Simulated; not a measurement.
Reactions of H4SeSi, SMILES `[SiH3][SeH]`.

Calculated with an electronic-structure code (gas phase, PBE0-D4/def2-TZVP geometries, no zero-point term in ΔE). CCSD(T)/CBS is the MP2 limit (def2-TZVPP, def2-QZVPP) plus CCSD(T) − MP2 in def2-TZVPP, frozen cores. This one scheme is used for every species. Functionals use def2-TZVPP. No spin–orbit coupling; open shells (•) take unrestricted orbitals. Elements past krypton have def2 core potentials. For Ga, Mg, Se, Sn outer-core shells are correlated without core-valence functions, which leaves a few kJ/mol of doubt a bond. Scalar relativity is left out up to krypton. Each species was taken in one conformer, which may not be the lowest.

```tsv
reaction	B2PLYP (kJ/mol)	PBE-D4 (kJ/mol)	ωB97M-V (kJ/mol)	r2SCAN-D4 (kJ/mol)	CCSD(T)/CBS(def2) (kJ/mol)
`[SiH3][SeH]` + `CC(=N)CCl` → `N=C([SiH3])CCl` + `C[SeH]`	98	96	101	102	101
`[SiH3][SeH]` + `C[O][GaH][O]C` → `C[O][GaH][SeH]` + `CO[SiH3]`	-77	-68	-77	-75	-75
`[SiH3][SeH]` + `[CH3]`• → `[SiH2][SeH]`• + CH₄	-79	-97	-77	-79	-76
`[SiH3][SeH]` + `CBCO` → `OCB[SiH3]` + `C[SeH]`	134	128	138	136	135
`[SiH3][SeH]` + `[CH3][SnH2][CH2]Cl` → `ClC[SiH2][SeH]` + `[CH3][SnH3]`	-20	-22	-23	-24	-15
`[SiH3][SeH]` + `[SiH3]`• → `[SiH2][SeH]`• + SiH₄	-13	-17	-12	-13	-10
`[SiH3][SeH]` + `[OH][Mg][SH]` → `[SiH3][O][Mg][SH]` + H₂Se	-65	-47	-60	-59	-62
`[SiH3][SeH]` + `C=[C](Cl)[AlH][CH3]` → `C=C(Cl)[SeH]` + `[CH3][AlH][SiH3]`	118	100	124	115	120
`[SiH3][SeH]` + `N=C=CF` → `N=C=C(F)[SeH]` + SiH₄	91	84	94	90	98
`[SiH3][SeH]` + `C=CN=C` → `C=C/N=C\[SeH]` + SiH₄	80	69	83	75	85
```

Largest T1 diagnostic: 0.015, for `[SiH3]`•.

Wall times of runs on species here (3 to 12 atoms): PBE-D4/def2-TZVPP single point (27 runs), 0.3 to 3.6 s each; B97M-V/def2-TZVPP single point (20 runs), 1 to 13 s each; PBE0-D4/def2-TZVP relaxation (27 runs), 0.85 to 66 s each; CCSD(T)/def2-TZVPP single point (27 runs), 0.55 s to 8.7 min each. They ran on 2 to 4 threads of various AMD EPYC, Arm Neoverse and Intel Xeon processors (where recorded). Some hosts were shared with other jobs. The program was a development build.
